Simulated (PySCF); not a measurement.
PySCF job for C3H6F2Si, SMILES F[C@@H]1[C@@H](C1)[SiH2]F, PBE/def2-TZVP. Geometry: PBE0-D3(BJ)/def2-SVP. The structure was generated by enumeration; whether it is a known compound was not checked. One conformer was computed; it need not be the lowest.

```python
import numpy as np
from pyscf import gto, scf, dft, lo
from pyscf.data import radii
from pyscf.prop.polarizability import rks as pol

mol = gto.M(
    atom='''
    F     2.19226236   -0.71967363   -1.03065145
    Si    1.23509977   -0.02910747    0.09298977
    C    -0.49965656   -0.64687036   -0.16884250
    C    -1.50854286    0.21168956   -0.92147225
    C    -1.62737193    0.02563915    0.54060722
    F    -1.31573546    1.08053092    1.34512583
    H     1.76171614   -0.43886250    1.42374921
    H     1.30669124    1.44513709   -0.09118883
    H    -0.58817656   -1.73308576   -0.28852549
    H    -2.23307676   -0.27885308   -1.57665633
    H    -1.17248096    1.19547219   -1.26321785
    H    -2.44138390   -0.57276910    0.96195853
    ''',
    basis='def2-TZVP',
    charge=0,
    spin=0,
    max_memory=1600,
    verbose=4,
)
mf = dft.RKS(mol, xc='pbe').density_fit(auxbasis='def2-universal-jkfit')
mf.grids.level = 3
mf.conv_tol = 1e-10
mf.max_cycle = 100
mf.kernel()
mf.analyze()

# [left out here: the lines that compute and print the populations, bond orders and multipoles]
```

Program output:

```
PySCF version 2.14.0

[INPUT] verbose = 4
[INPUT] num. atoms = 12
[INPUT] num. electrons = 56
[INPUT] charge = 0
[INPUT] spin (= nelec alpha-beta = 2S) = 0
[INPUT] symmetry False subgroup None
[INPUT] Mole.unit = angstrom
[INPUT] Symbol           X                Y                Z      unit          X                Y                Z       unit  Magmom
[INPUT]  1 F      2.192262360000  -0.719673630000  -1.030651450000 AA    4.142775453593  -1.359986059772  -1.947648970386 Bohr   0.0
[INPUT]  2 Si     1.235099770000  -0.029107470000   0.092989770000 AA    2.334000301813  -0.055005146479   0.175725197686 Bohr   0.0
[INPUT]  3 C     -0.499656560000  -0.646870360000  -0.168842500000 AA   -0.944214054742  -1.222407818499  -0.319066083187 Bohr   0.0
[INPUT]  4 C     -1.508542860000   0.211689560000  -0.921472250000 AA   -2.850732852568   0.400035291830  -1.741330183887 Bohr   0.0
[INPUT]  5 C     -1.627371930000   0.025639150000   0.540607220000 AA   -3.075287250505   0.048450971567   1.021599586762 Bohr   0.0
[INPUT]  6 F     -1.315735460000   1.080530920000   1.345125830000 AA   -2.486379671779   2.041907507924   2.541919421778 Bohr   0.0
[INPUT]  7 H      1.761716140000  -0.438862500000   1.423749210000 AA    3.329161013826  -0.829329931342   2.690496076966 Bohr   0.0
[INPUT]  8 H      1.306691240000   1.445137090000  -0.091188830000 AA    2.469288572968   2.730913312551  -0.172321914320 Bohr   0.0
[INPUT]  9 H     -0.588176560000  -1.733085760000  -0.288525490000 AA   -1.111492611289  -3.275057436784  -0.545234156056 Bohr   0.0
[INPUT] 10 H     -2.233076760000  -0.278853080000  -1.576656330000 AA   -4.219903491531  -0.526955950191  -2.979448656262 Bohr   0.0
[INPUT] 11 H     -1.172480960000   1.195472190000  -1.263217850000 AA   -2.215667900667   2.259115028634  -2.387135772162 Bohr   0.0
[INPUT] 12 H     -2.441383900000  -0.572769100000   0.961958530000 AA   -4.613546935923  -1.082376731614   1.817838164889 Bohr   0.0

nuclear repulsion = 302.678996665234
number of shells = 92
number of NR pGTOs = 341
number of NR cGTOs = 228
basis = def2-TZVP
ecp = {}


******** <class 'pyscf.df.df_jk.DFRKS'> ********
method = DFRKS
initial guess = minao
damping factor = 0
level_shift factor = 0
DIIS = <class 'pyscf.scf.diis.CDIIS'>
diis_start_cycle = 1
diis_space = 8
diis_damp = 0
SCF conv_tol = 1e-10
SCF conv_tol_grad = None
SCF max_cycles = 100
direct_scf = False
XC library pyscf.dft.libxc version 7.1.2
    S. Lehtola, C. Steigemann, M. J. T. Oliveira, and M. A. L. Marques,  SoftwareX 7, 1–5 (2018)
XC functionals = pbe
    J. P. Perdew, K. Burke, and M. Ernzerhof,  Phys. Rev. Lett. 77, 3865 (1996)
    J. P. Perdew, K. Burke, and M. Ernzerhof,  Phys. Rev. Lett. 78, 1396 (1997)
    J. P. Perdew, K. Burke, and M. Ernzerhof,  Phys. Rev. Lett. 77, 3865 (1996)
    J. P. Perdew, K. Burke, and M. Ernzerhof,  Phys. Rev. Lett. 78, 1396 (1997)
radial grids:
    Treutler-Ahlrichs [JCP 102, 346 (1995); DOI:10.1063/1.469408] (M4) radial grids

becke partition: Becke, JCP 88, 2547 (1988); DOI:10.1063/1.454033
pruning grids: <function nwchem_prune>
grids dens level: 3
symmetrized grids: False
atomic radii adjust function: <function treutler_atomic_radii_adjust>
small_rho_cutoff = 0
Set gradient conv threshold to 1e-05
Initial guess from minao.
tot grids = 148912
init E= -607.234978886849
  HOMO = -0.327748094138024  LUMO = -0.0588954717248809  gap/eV = 7.31585
cycle= 1 E= -606.666899714312  delta_E= 0.568  |g|= 0.789  |ddm|= 2.74
  HOMO = -0.179056501234646  LUMO = -0.000844438103016904  gap/eV = 4.84940
cycle= 2 E= -606.361090456451  delta_E= 0.306  |g|= 1.59  |ddm|=  2.3
  HOMO = -0.245495545606326  LUMO = -0.0187690038730945  gap/eV = 6.16954
cycle= 3 E= -606.768346020785  delta_E= -0.407  |g|= 0.186  |ddm|= 1.66
  HOMO = -0.264233164701445  LUMO = -0.022650231141317  gap/eV = 6.57381
cycle= 4 E= -606.774160675833  delta_E= -0.00581  |g|= 0.077  |ddm|= 0.194
  HOMO = -0.259037459791415  LUMO = -0.0225749253614872  gap/eV = 6.43447
cycle= 5 E= -606.775307921479  delta_E= -0.00115  |g|= 0.0129  |ddm|= 0.0736
  HOMO = -0.258873370384896  LUMO = -0.0226549939749435  gap/eV = 6.42783
cycle= 6 E= -606.77533815316  delta_E= -3.02e-05  |g|= 0.00595  |ddm|= 0.0137
  HOMO = -0.259203611821514  LUMO = -0.0224972602203588  gap/eV = 6.44111
cycle= 7 E= -606.775346358989  delta_E= -8.21e-06  |g|= 0.00116  |ddm|= 0.00489
  HOMO = -0.259124464593278  LUMO = -0.0224646180715687  gap/eV = 6.43984
cycle= 8 E= -606.775346634873  delta_E= -2.76e-07  |g|= 0.000285  |ddm|= 0.00109
  HOMO = -0.259129195607463  LUMO = -0.0224830747965842  gap/eV = 6.43947
cycle= 9 E= -606.775346652272  delta_E= -1.74e-08  |g|= 0.000109  |ddm|= 0.000352
  HOMO = -0.259132833470109  LUMO = -0.0224828435325542  gap/eV = 6.43957
cycle= 10 E= -606.775346654355  delta_E= -2.08e-09  |g|= 3.46e-05  |ddm|= 0.000122
  HOMO = -0.25913275852968  LUMO = -0.022481587770091  gap/eV = 6.43961
cycle= 11 E= -606.77534665456  delta_E= -2.05e-10  |g|= 1.5e-05  |ddm|= 5.21e-05
[...]
pop of  1 Si 4dxz         0.00345
pop of  1 Si 4dx2-y2      0.00308
pop of  1 Si 4f-3         0.00067
pop of  1 Si 4f-2         0.00018
pop of  1 Si 4f-1         0.00042
pop of  1 Si 4f+0         0.00058
pop of  1 Si 4f+1         0.00070
pop of  1 Si 4f+2         0.00037
pop of  1 Si 4f+3         0.00045
pop of  2 C 1s            1.99985
pop of  2 C 2s            1.03986
pop of  2 C 3s            0.00216
pop of  2 C 4s            0.00237
pop of  2 C 5s            0.00024
pop of  2 C 2px           1.09024
pop of  2 C 2py           1.09376
pop of  2 C 2pz           1.13859
pop of  2 C 3px           0.00262
pop of  2 C 3py           0.00281
pop of  2 C 3pz           0.00237
pop of  2 C 4px           0.00107
pop of  2 C 4py           0.00059
pop of  2 C 4pz           0.00036
pop of  2 C 3dxy          0.00285
pop of  2 C 3dyz          0.00080
pop of  2 C 3dz^2         0.00198
pop of  2 C 3dxz          0.00067
pop of  2 C 3dx2-y2       0.00055
pop of  2 C 4dxy          0.00036
pop of  2 C 4dyz          0.00014
pop of  2 C 4dz^2         0.00025
pop of  2 C 4dxz          0.00055
pop of  2 C 4dx2-y2       0.00058
pop of  2 C 4f-3          0.00118
pop of  2 C 4f-2          0.00004
pop of  2 C 4f-1          0.00039
pop of  2 C 4f+0          0.00024
pop of  2 C 4f+1          0.00051
pop of  2 C 4f+2          0.00018
pop of  2 C 4f+3          0.00025
pop of  3 C 1s            1.99985
pop of  3 C 2s            0.99995
pop of  3 C 3s            0.00269
pop of  3 C 4s            0.00112
pop of  3 C 5s            0.00010
pop of  3 C 2px           1.09657
pop of  3 C 2py           1.10610
pop of  3 C 2pz           1.01963
pop of  3 C 3px           0.00258
pop of  3 C 3py           0.00310
pop of  3 C 3pz           0.00444
pop of  3 C 4px           0.00059
pop of  3 C 4py           0.00035
pop of  3 C 4pz           0.00044
pop of  3 C 3dxy          0.00163
pop of  3 C 3dyz          0.00146
pop of  3 C 3dz^2         0.00226
pop of  3 C 3dxz          0.00132
pop of  3 C 3dx2-y2       0.00050
pop of  3 C 4dxy          0.00025
pop of  3 C 4dyz          0.00039
pop of  3 C 4dz^2         0.00021
pop of  3 C 4dxz          0.00027
pop of  3 C 4dx2-y2       0.00017
pop of  3 C 4f-3          0.00032
pop of  3 C 4f-2          0.00057
pop of  3 C 4f-1          0.00032
pop of  3 C 4f+0          0.00041
pop of  3 C 4f+1          0.00034
pop of  3 C 4f+2          0.00028
pop of  3 C 4f+3          0.00021
pop of  4 C 1s            1.99986
pop of  4 C 2s            0.93326
pop of  4 C 3s            0.00491
pop of  4 C 4s            0.00069
pop of  4 C 5s            0.00012
pop of  4 C 2px           1.06653
pop of  4 C 2py           0.87407
pop of  4 C 2pz           0.90306
pop of  4 C 3px           0.00376
pop of  4 C 3py           0.00681
pop of  4 C 3pz           0.00758
pop of  4 C 4px           0.00045
pop of  4 C 4py           0.00037
pop of  4 C 4pz           0.00033
pop of  4 C 3dxy          0.00315
pop of  4 C 3dyz          0.00125
pop of  4 C 3dz^2         0.00399
pop of  4 C 3dxz          0.00311
pop of  4 C 3dx2-y2       0.00200
pop of  4 C 4dxy          0.00013
pop of  4 C 4dyz          0.00049
pop of  4 C 4dz^2         0.00013
pop of  4 C 4dxz          0.00020
pop of  4 C 4dx2-y2       0.00024
pop of  4 C 4f-3          0.00046
pop of  4 C 4f-2          0.00063
pop of  4 C 4f-1          0.00034
pop of  4 C 4f+0          0.00043
pop of  4 C 4f+1          0.00029
pop of  4 C 4f+2          0.00035
pop of  4 C 4f+3          0.00013
pop of  5 F 1s            1.99995
pop of  5 F 2s            1.83986
pop of  5 F 3s            0.00430
pop of  5 F 4s            0.00051
pop of  5 F 5s            0.00002
pop of  5 F 2px           1.92491
pop of  5 F 2py           1.69573
pop of  5 F 2pz           1.80477
pop of  5 F 3px           0.00320
pop of  5 F 3py           0.00193
pop of  5 F 3pz           0.00253
pop of  5 F 4px           0.00012
pop of  5 F 4py           0.00010
pop of  5 F 4pz           0.00009
pop of  5 F 3dxy          0.00097
pop of  5 F 3dyz          0.00255
pop of  5 F 3dz^2         0.00083
pop of  5 F 3dxz          0.00060
pop of  5 F 3dx2-y2       0.00120
pop of  5 F 4dxy          0.00010
pop of  5 F 4dyz          0.00029
pop of  5 F 4dz^2         0.00009
pop of  5 F 4dxz          0.00005
pop of  5 F 4dx2-y2       0.00012
pop of  5 F 4f-3          0.00003
pop of  5 F 4f-2          0.00005
pop of  5 F 4f-1          0.00007
pop of  5 F 4f+0          0.00003
pop of  5 F 4f+1          0.00001
pop of  5 F 4f+2          0.00009
pop of  5 F 4f+3          0.00003
pop of  6 H 1s            1.09602
pop of  6 H 2s            0.00378
pop of  6 H 3s            0.00102
pop of  6 H 2px           0.00076
pop of  6 H 2py           0.00050
pop of  6 H 2pz           0.00311
pop of  7 H 1s            1.09343
pop of  7 H 2s            0.00353
pop of  7 H 3s            0.00099
pop of  7 H 2px           0.00018
pop of  7 H 2py           0.00394
pop of  7 H 2pz           0.00024
pop of  8 H 1s            0.85162
pop of  8 H 2s            0.00436
pop of  8 H 3s            0.00261
pop of  8 H 2px           0.00023
pop of  8 H 2py           0.00055
pop of  8 H 2pz           0.00016
pop of  9 H 1s            0.85848
pop of  9 H 2s            0.00453
pop of  9 H 3s            0.00269
pop of  9 H 2px           0.00037
pop of  9 H 2py           0.00023
pop of  9 H 2pz           0.00036
pop of  10 H 1s           0.85769
pop of  10 H 2s           0.00464
pop of  10 H 3s           0.00279
pop of  10 H 2px          0.00020
pop of  10 H 2py          0.00054
pop of  10 H 2pz          0.00022
pop of  11 H 1s           0.86760
pop of  11 H 2s           0.00542
pop of  11 H 3s           0.00312
pop of  11 H 2px          0.00054
pop of  11 H 2py          0.00043
pop of  11 H 2pz          0.00048
 [note: PySCF takes these on meta-Lowdin orbitals]
 ** Mulliken atomic charges  **
charge of    0F =     -0.48775
charge of    1Si =      0.90621
charge of    2C =     -0.38841
charge of    3C =     -0.24842
charge of    4C =      0.18089
charge of    5F =     -0.28514
charge of    6H =     -0.10519
charge of    7H =     -0.10231
charge of    8H =      0.14047
charge of    9H =      0.13335
charge of   10H =      0.13391
charge of   11H =      0.12241
Dipole moment(X, Y, Z, Debye): -1.84272, -0.75416, -0.20704
Mulliken charges [-0.3005  0.4556 -0.1997 -0.2397  0.0937 -0.1903 -0.045  -0.0413  0.1183
  0.1188  0.1287  0.1014] spin [0. 0. 0. 0. 0. 0. 0. 0. 0. 0. 0. 0.]
lowdin charges [-0.004   0.2114 -0.3166 -0.2105 -0.3411  0.1566 -0.0364 -0.0318  0.1569
  0.1371  0.1439  0.1344] spin [0. 0. 0. 0. 0. 0. 0. 0. 0. 0. 0. 0.]
meta_lowdin charges [-0.4878  0.9062 -0.3884 -0.2484  0.1809 -0.2851 -0.1052 -0.1023  0.1405
  0.1333  0.1339  0.1224] spin [0. 0. 0. 0. 0. 0. 0. 0. 0. 0. 0. 0.]
IAO charges [-0.5238  1.066  -0.4765 -0.3055  0.1622 -0.2952 -0.139  -0.136   0.1704
  0.1626  0.163   0.1519] spin [0. 0. 0. 0. 0. 0. 0. 0. 0. 0. 0. 0.]
bond order F1-Si2: Mayer 1.113, Wiberg (Lowdin) 1.715
bond order Si2-C3: Mayer 0.995, Wiberg (Lowdin) 1.099
bond order Si2-C4: Mayer 0.062, Wiberg (Lowdin) 0.161
bond order C3-C4: Mayer 0.948, Wiberg (Lowdin) 1.217
bond order Si2-C5: Mayer 0.031, Wiberg (Lowdin) 0.156
bond order C3-C5: Mayer 0.913, Wiberg (Lowdin) 1.234
bond order C4-C5: Mayer 0.994, Wiberg (Lowdin) 1.285
bond order C5-F6: Mayer 1.078, Wiberg (Lowdin) 1.684
bond order Si2-H7: Mayer 0.926, Wiberg (Lowdin) 0.929
bond order Si2-H8: Mayer 0.914, Wiberg (Lowdin) 0.924
bond order C3-H9: Mayer 0.912, Wiberg (Lowdin) 0.808
bond order C4-H10: Mayer 0.930, Wiberg (Lowdin) 0.864
bond order C4-H11: Mayer 0.944, Wiberg (Lowdin) 0.854
bond order C5-H12: Mayer 0.968, Wiberg (Lowdin) 0.848
dipole / D [-1.8427 -0.7542 -0.207 ] traceless quadrupole (Buckingham) / D A [[ 0.0858  5.7521  5.1519]
 [ 5.7521  1.5323 -3.5633]
 [ 5.1519 -3.5633 -1.6181]]
ESP charges [-0.2498  0.4286 -0.2087 -0.3233  0.0081 -0.1572 -0.0705 -0.0477  0.1543
  0.151   0.1759  0.1392]
Isotropic polarizability 59.4991534271
Polarizability anisotropy 11.7270593458
 [note: both in bohr^3. PySCF forms this anisotropy from the diagonal elements only; the off-diagonal ones (xy -0.95, xz 2.94, yz -0.67) are left out, so the rotationally invariant anisotropy is larger]
```

The calculation finished and met its thresholds.

Cost: roughly 3 core-minutes.
